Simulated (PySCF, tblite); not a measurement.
Isomers of C8H11PSi. Method: GFN2-xTB as coded in tblite; computed harmonic values from a numerical Hessian at the method's own geometry, unscaled. This tight-binding method is rough: wavenumbers can miss measured ones by several per cent, in bad cases by 10 to 20. Modes of hydrogen on silicon can be 10 to 20 % off. One conformer each.

Electronic energies: PBE0/pcSseg-1 single points on the GFN2-xTB geometries (PySCF, gas phase).

| SMILES | electronic energy, lowest = 0 (kcal/mol) |
| --- | --- |
| [SiH3]c1cpccc1C1CC1 | 36.8 |
| [SiH3]c1ccc(C2CC2)pc1 | 36.3 |
| [SiH3]c1ccpc(C2CC2)c1 | 36.6 |
| [SiH3]P1Cc2ccccc2C1 | 0.0 |

Task: How do GFN2-xTB zero-point energies change the relative energies?

Result: 
| SMILES | ZPE (kcal/mol) | of it from modes above 1550 cm⁻¹ | electronic (kcal/mol) | with ZPE, lowest = 0 (kcal/mol) | lowest mode (cm⁻¹) | rings |
| --- | --- | --- | --- | --- | --- | --- |
| [SiH3]P1Cc2ccccc2C1 | 98.6 | 48.6 | 0.0 | 0.0 | 59 | 2 |
| [SiH3]c1ccc(C2CC2)pc1 | 98.3 | 44.6 | 36.3 | 36.0 | 14 | 2 |
| [SiH3]c1ccpc(C2CC2)c1 | 98.3 | 46.8 | 36.6 | 36.3 | 21 | 2 |
| [SiH3]c1cpccc1C1CC1 | 98.6 | 44.7 | 36.8 | 36.8 | 46 | 2 |

The zero-point energies span 0.3 kcal/mol, from `[SiH3]c1ccpc(C2CC2)c1` to `[SiH3]c1cpccc1C1CC1`. The order is unchanged.

Task: And how do the electronic energies of GFN2-xTB itself compare?

Result: `[SiH3]P1Cc2ccccc2C1` 0.0; `[SiH3]c1ccc(C2CC2)pc1` 36.5; `[SiH3]c1ccpc(C2CC2)c1` 36.6; `[SiH3]c1cpccc1C1CC1` 39.1 kcal/mol, lowest = 0. Against the energies above, taken from the same isomer `[SiH3]P1Cc2ccccc2C1`, the largest difference is 2.3 kcal/mol.

Wall time of the runs with 21 atoms in the input, where recorded: PBE0/pcSseg-1 NMR shielding in PySCF (4 runs), 49 s to 2.7 min each. They ran on one thread of Arm Neoverse N1 or Arm Neoverse V2 (where recorded). Each time covers all that its run computed. Some hosts were shared, so the times are rough.
